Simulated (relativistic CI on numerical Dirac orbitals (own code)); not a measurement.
**Pa6+: computed level list**

Computed by Dirac-Coulomb-Breit CI, KLI orbitals optimised for each configuration, model QED (radiative potential, 1s self-energy scaled to tabulated hydrogen-like ionisation energies), unscaled Slater integrals (own radial code, finite nucleus).

Configuration list (outside the closed core [Xe] 4f14): 5d¹⁰6s²6p⁵, 5d¹⁰6s6p⁶, 5d¹⁰6s²6p⁴6d, 5d¹⁰6s²6p⁴5f, 5d¹⁰6s²6p⁴6f, 5d¹⁰6s6p⁵6d, 5d¹⁰6s²6p³5f6d, 5d¹⁰6s²6p⁴7s, 5d¹⁰6s²6p⁴6g, 5d¹⁰6s²6p⁴7p, 5d¹⁰6s6p⁵5f, 5d¹⁰6s6p⁴5f², 5d¹⁰6s6p⁵6f, 5d¹⁰6s²6p³5f7s, 5d¹⁰6s²6p⁴7d, 5d¹⁰6s²6p⁴8s, 5d¹⁰6p⁶5f, 5d⁹6s²6p⁵5f, 5d¹⁰6s²6p³5f5g, 5d¹⁰6s6p⁵6g, 5d¹⁰6s²6p³6d6f, 5d¹⁰6s²6p⁴8p, 5d¹⁰6s6p⁴6d², 5d¹⁰6s²6p⁴5g, 5d¹⁰6p⁶7s, 5d¹⁰6s²6p³5f6g, 5d¹⁰6s²6p³6f7s, 5d¹⁰6s²6p³6d², 5d¹⁰6s²6p²6d³, 5d¹⁰6s²6p²5f6d², 5d¹⁰6s²6p²6d²6f, 5d¹⁰6s6p³6d³, 5d¹⁰6s²6p²6d²7s, 5d¹⁰6p⁵5f², 5d¹⁰6p⁴5f²6d, 5d¹⁰6p⁴5f³, 5d¹⁰6p⁴5f²6f, 5d¹⁰6p⁴5f²7s. Double excitations out of closed p, d and f shells are left out; levels of such configurations are missing from the list, as are those of other unlisted configurations, and high levels can miss mixing partners. These lack a partner that the ground configuration has and come out too high: 5d¹⁰6s²6p⁴6g, 5d¹⁰6s²6p⁴7p, 5d¹⁰6s6p⁵5f, 5d¹⁰6s6p⁵6f, 5d¹⁰6s²6p⁴7d.

The lowest level is 5d¹⁰6s²6p⁵ ²P°3/2, with 97 % of that term; Hund's rules for 5d¹⁰6s²6p⁵ give ²P° with J = 3/2, in agreement.

```tsv
No.	Configuration	Term	J	E (cm⁻¹)	%	jj configuration (%)
1	5d¹⁰6s²6p⁵	²P°	3/2	0.0	97	6p3/2^3 (97)
2	5d¹⁰6s²6p⁵	²P°	1/2	79200.4	90	6p1/2 6p3/2^4 (90)
3	6p⁴(3P)5f	⁴F°	5/2	112660.0	49	6p3/2^2 5f5/2 (97)
4	6p⁴(3P)5f	⁴F°	7/2	114749.4	59	6p3/2^2 5f5/2 (70)
5	6p⁴(1D)5f	²D°	3/2	116701.0	39	6p3/2^2 5f5/2 (92)
6	6p⁴(3P)5f	⁴F°	9/2	119118.1	46	6p3/2^2 5f7/2 (55)
7	6p⁴(3P)5f	²G°	9/2	123402.6	56	6p3/2^2 5f5/2 (58)
8	6p⁴(3P)5f	⁴D°	1/2	124420.7	67	6p3/2^2 5f5/2 (93)
9	6p⁴(3P)5f	⁴G°	11/2	124737.7	70	6p3/2^2 5f7/2 (99)
10	6p⁴(1S)5f	²F°	5/2	131088.8	45	6p3/2^2 5f7/2 (53)
11	6p⁴(3P)5f	²D°	3/2	131860.3	35	6p3/2^2 5f7/2 (91)
12	6p⁴(3P)5f	²F°	7/2	136391.6	54	6p3/2^2 5f7/2 (71)
13	6p⁴(1S)5f	²F°	5/2	143598.5	40	6p3/2^2 5f5/2 (52)
14	6p⁴(1S)5f	²F°	7/2	144886.2	49	6p3/2^2 5f7/2 (94)
15	6p⁴(3P)5f	⁴F°	3/2	186793.5	65	6p1/2 6p3/2^3 5f5/2 (96)
16	6p⁴(3P)6d	⁴D	3/2	188395.1	40	6p3/2^2 6d3/2 (95)
17	6p⁴(3P)6d	⁴D	5/2	189829.5	52	6p3/2^2 6d3/2 (81)
18	6p⁴(3P)6d	⁴P	1/2	190054.1	38	6p3/2^2 6d3/2 (86)
19	6p⁴(3P)6d	⁴D	7/2	194260.7	38	6p3/2^2 6d3/2 (59)
20	6p⁴(3P)5f	⁴F°	5/2	195690.4	32	6p1/2 6p3/2^3 5f5/2 (70)
21	6p⁴(3P)5f	⁴G°	9/2	197507.5	45	6p1/2 6p3/2^3 5f7/2 (96)
22	6p⁴(3P)6d	²P	1/2	198013.0	41	6p3/2^2 6d5/2 (76)
23	6p⁴(3P)5f	⁴G°	7/2	200659.9	51	6p1/2 6p3/2^3 5f5/2 (96)
24	6p⁴(3P)6d	²F	7/2	200691.4	55	6p3/2^2 6d5/2 (59)
25	6p⁴(3P)6d	⁴F	9/2	201251.0	69	6p3/2^2 6d5/2 (96)
26	6p⁴(1D)5f	²H°	9/2	202575.8	63	6p1/2 6p3/2^3 5f5/2 (98)
27	6p⁴(1D)5f	²P°	1/2	206918.8	66	6p1/2 6p3/2^3 5f5/2 (97)
28	6p⁴(3P)5f	²D°	5/2	206978.4	58	6p1/2 6p3/2^3 5f7/2 (89)
29	6p⁴(1D)5f	²P°	3/2	207460.7	54	6p1/2 6p3/2^3 5f5/2 (54)
30	6p⁴(3P)5f	²G°	7/2	207759.2	44	6p1/2 6p3/2^3 5f7/2 (97)
```

Energies count from the lowest computed level; ° marks odd parity. Percentages are summed over parent terms; the parents shown are those of the largest component, closed shells are left out there. Filled j subshells are mostly left out of the jj labels.

The mean weight of the leading LS term, summed over parents, in these 30 levels is 54 %, and that of the leading jj configuration (from the same eigenvectors) 82 %, so jj coupling describes them better and the LS labels are nominal.

At this charge configurations can still be misplaced by up to about 7 % of their energy. Levels and lines within the n = 5 or 6 shells can be off by up to 10 % or somewhat more, and those that change n by about 2 %, since core polarisation is missing. Levels that differ in their count of f electrons can be misplaced by several ten thousand cm⁻¹, since the correlation energy of f electrons is missing or only estimated; rates across such gaps can be off by orders of magnitude.

LS names give the leading component of a level, which can be under half, so a name can repeat, a term be missing and a line seem to break the LS rules.

Cost: the calculation behind this took 11 s on one thread of Intel Xeon 6975P-C (Granite Rapids). The host was shared with other jobs.
